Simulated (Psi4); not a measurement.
CH6BFO, singlet, geometry from GFN2-xTB. Base run: Psi4 with CCSD(T)/cc-pVDZ.

Psi4 was given this input:
```
memory 2 GB

molecule mol {
0 1
  B    -1.143949   -0.031205   -0.143998
  H    -1.484444   -0.528966    0.884459
  H    -1.740837   -0.301008   -1.131104
  F    -0.844442    1.290895   -0.019642
  C     1.377137   -0.389116    0.512450
  O     0.398514   -0.721069   -0.465730
  H     1.086033   -0.736422    1.505858
  H     1.443878    0.696786    0.523096
  H     2.338432   -0.819024    0.226605
  H     0.225732   -1.670150   -0.461003
}

set basis cc-pvdz
set reference rhf
set freeze_core true

energy('ccsd(t)')
print_variables()
```

The base run was repeated with changes; each row names its change, and settings that it needs were set with it.

```
change                ΔE vs base (kcal/mol)  MP2 correlation (Eh)  basis functions  core-seconds (rough)
--------------------  ---------------------  --------------------  ---------------  --------------------
base                                  0.000              -0.62591               86                    20
method = mp3                          15.88              -0.62581               86                     2
method = mp4                         -0.073              -0.62591               86                    10
method = ccsd                          8.82              -0.62591               86                    20
method = dlpno-mp2                    34.29              -0.62570               86                     2
method = mp2                          34.22              -0.62581               86                     2
method = qcisd(t)                    -0.348              -0.62591               86                    20
method = fno-ccsd(t)                  0.000              -0.62591               86                    20
```
